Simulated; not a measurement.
Results of a calculation; reference values are marked as such.
Species: the helium ion He+. Configuration: 2p1 (not the ground configuration). Level of theory: non-relativistic Kohn-Sham, TPSS, spin-unpolarised, spherical densities, point nucleus; meta-GGA in the generalised Kohn-Sham scheme; without spin polarisation the odd electron is poorly described (a radial shooting solver on a logarithmic mesh with Libxc functionals).

Normalised radial functions P(r) = r R(r), r in bohr:

```
   r/bohr * 2p (the largest magnitude, 0.615, reaches the edge; | marks zero)
  0.05312 *
  0.06386 *
  0.07737 |*
    0.093 |*
   0.1118 |*
   0.1355 | *
   0.1628 | *
   0.1973 |  *
   0.2371 |   *
   0.2873 |     *
   0.3454 |       *
   0.4151 |          *
    0.503 |              *
   0.6046 |                  *
   0.7326 |                        *
   0.8806 |                              *
    1.067 |                                     *
    1.283 |                                            *
    1.542 |                                                  *
    1.868 |                                                      *
    2.245 |                                                      *
    2.721 |                                                  *
     3.27 |                                          *
    3.963 |                               *
    4.763 |                     *
    5.725 |            *
    6.937 |     *
    8.338 | *
```

2p: eigenvalue -9.403 eV, 0 radial nodes, <r> = 2.59 bohr, 90 % of the charge inside 4.14 bohr.

The run behind this needed 0.03 s (wall time) on one thread (processor not recorded).
